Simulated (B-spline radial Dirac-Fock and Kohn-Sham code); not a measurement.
## Auger decay of the M4 hole in Cf⁴⁺

System: californium as Cf⁴⁺, configuration [Rn] 5f8, inside a Watson sphere of charge -4 and radius 2.7 Å (a model of the Madelung potential; inside it an electron's potential energy is raised by 21.3 eV).

Input of the calculation (task.json; shells as n, l, electrons):

```json
{"items": [{
  "Z": 98,
  "q": 4,
  "cfg": [[1, 0, 2], [2, 0, 2], [2, 1, 6], [3, 0, 2], [3, 1, 6], [3, 2, 10], [4, 0, 2], [4, 1, 6], [4, 2, 10], [4, 3, 14], [5, 0, 2], [5, 1, 6], [5, 2, 10], [5, 3, 8], [6, 0, 2], [6, 1, 6]],
  "A": 251,
  "rrms": 5.8435,
  "watson": [-4, 2.7],
  "do": ["binding", "quiet", "decay"],
  "holes": ["K", "L1", "L2", "L3", "M1", "M2", "M3", "M4", "M5", "N1", "N2", "N3", "N4", "N5", "N6", "N7"]
}]}
```

Command: `python xray_run.py task.json out`

These are calculated numbers from a radial B-spline solver; the model is independent-particle radiative and Coulomb Auger rates from relativistic LDA hole-state orbitals, with Dirac-Fock energies. Kinetic energies are configuration averages from the vacuum level; the two-hole energies are estimated from single-hole states.

```
transition  kinetic energy (eV)  width (meV)  share (%)
   M4-M5O4                37.61          203        4.8
   M4-M5O6                182.2          137        3.2
   M4-N3N4               2117.5          193        4.5
   M4-N4N4               2418.0          183        4.3
   M4-N4N5               2477.5          353        8.3
   M4-N4N6               2878.0          229        5.4
   M4-N4N7               2890.3          267        6.3
   M4-N5N6               2934.8          278        6.5
   M4-N6N6               3332.1          276        6.5
   M4-N6N7               3346.9          786       18.5
```

The listed channels hold 68 % of the non-radiative rate. Summed by principal shells, of 4.25 eV in all: MNN 72.1 %, MNO 16.8 %, MMO 9.1 %, MOO 1.0 %, MNP 0.7 %, MMP 0.3 %.
